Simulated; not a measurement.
The numbers below are computed, except where a source is named.
Bh, configuration [Hg] 5f14 6p5.5 6d5.5 7s2 (fractional occupations, a model configuration). Code: a radial shooting solver on a logarithmic mesh with Libxc functionals. Model: non-relativistic Kohn-Sham, TPSS, spin-polarised, spherical densities, point nucleus; open shells are filled with parallel spins first (spin-orbit coupling, left out, can overturn this in heavy ions); meta-GGA in the generalised Kohn-Sham scheme; relativity is left out, which matters for an element this heavy.

Local quantities along the radius. ELF = 1/(1 + alpha^2) is the electron localisation function; alpha = (tau - tau_W)/tau_unif compares the Pauli kinetic energy density with that of the uniform gas (summed over spins).

r (bohr)	ELF	alpha
0.0007769	0.999	0.02594
0.000919	0.999	0.02702
0.001087	0.999	0.02836
0.001286	0.999	0.03003
0.001521	0.999	0.03214
0.0018	0.999	0.03483
0.002129	0.999	0.03832
0.002518	0.998	0.04289
0.003003	0.998	0.04937
0.003552	0.997	0.05790
0.004202	0.995	0.06990
0.004971	0.992	0.08729
0.00588	0.987	0.1133
0.006956	0.977	0.1536
0.008228	0.955	0.2182
0.009733	0.905	0.3243
0.01151	0.801	0.4980
0.01362	0.630	0.7659
0.01611	0.449	1.107
0.01906	0.347	1.370
0.02255	0.354	1.351
0.02667	0.458	1.087
0.03155	0.600	0.8158
0.03732	0.690	0.6703
0.04415	0.688	0.6742
0.05222	0.587	0.8380
0.06178	0.445	1.117
0.07308	0.394	1.239
0.08645	0.488	1.024
0.1031	0.628	0.7704
0.1219	0.646	0.7410
0.1442	0.504	0.9927
0.1706	0.363	1.326
0.2019	0.448	1.109
0.2388	0.648	0.7364
0.2825	0.710	0.6393
0.3341	0.540	0.9229
0.3953	0.260	1.688
0.4676	0.354	1.350
0.5531	0.653	0.7297
0.6543	0.702	0.6520
0.774	0.568	0.8719
0.9156	0.390	1.252
1.083	0.373	1.298
1.281	0.515	0.9696
1.516	0.613	0.7938
1.793	0.565	0.8778
2.121	0.423	1.169
2.509	0.312	1.484
2.968	0.304	1.513
3.539	0.388	1.256
4.186	0.509	0.9825
4.952	0.615	0.7912
5.858	0.683	0.6816
6.929	0.719	0.6251
8.197	0.719	0.6254
9.697	0.659	0.7197
11.47	0.500	1.000

On this mesh the ELF has minima near r = 0.019, 0.073, 0.17, 0.40, 1.1, 3.0 bohr, which separate the shells, and maxima near 0.037 (0.69), 0.12 (0.65), 0.28 (0.71), 0.65 (0.70), 1.5 (0.61), 6.9 (0.72).

Time and hardware: the run behind this took 0.3 s of wall time on one thread of Arm Neoverse V2. The host was shared with other jobs, which can slow a run.
